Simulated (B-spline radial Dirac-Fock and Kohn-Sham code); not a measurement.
Scattering functions of Lr³⁺

System: Lr³⁺, 1s2 2s2 2p6 3s2 3p6 3d10 4s2 4p6 4d10 4f14 5s2 5p6 5d10 5f12 6s2 6p6 7s2 (an excited configuration).

Calculated with a radial atomic solver, using Dirac-Fock orbitals of the configuration average with a finite nucleus. f₀ is the Fourier transform of the spherical electron density, S the Waller-Hartree incoherent function, and s = sin θ/λ.

| s (Å⁻¹) | f₀ | S |
| --- | --- | --- |
| 0 | 100.000 | 0.000 |
| 0.05 | 98.972 | 1.220 |
| 0.1 | 96.172 | 4.071 |
| 0.15 | 92.241 | 7.301 |
| 0.2 | 87.784 | 10.398 |
| 0.25 | 83.179 | 13.283 |
| 0.3 | 78.621 | 15.964 |
| 0.35 | 74.220 | 18.506 |
| 0.4 | 70.058 | 20.966 |
| 0.45 | 66.191 | 23.344 |
| 0.5 | 62.647 | 25.611 |
| 0.6 | 56.508 | 29.796 |
| 0.7 | 51.462 | 33.638 |
| 0.8 | 47.257 | 37.230 |
| 0.9 | 43.684 | 40.566 |
| 1 | 40.594 | 43.657 |
| 1.1 | 37.874 | 46.542 |
| 1.2 | 35.440 | 49.239 |
| 1.4 | 31.186 | 54.026 |
| 1.6 | 27.506 | 57.944 |
| 1.8 | 24.284 | 61.141 |
| 2 | 21.516 | 63.869 |
| 2.5 | 16.604 | 69.671 |
| 3 | 13.903 | 74.605 |
| 3.5 | 12.191 | 78.668 |
| 4 | 10.721 | 81.840 |
| 5 | 8.061 | 86.244 |
| 6 | 6.227 | 89.228 |

f₀ starts at the number of electrons, 100, and has fallen to half at s ≈ 0.73 Å⁻¹. The sum of ⟨r²⟩ over the electrons is 57.25 bohr².
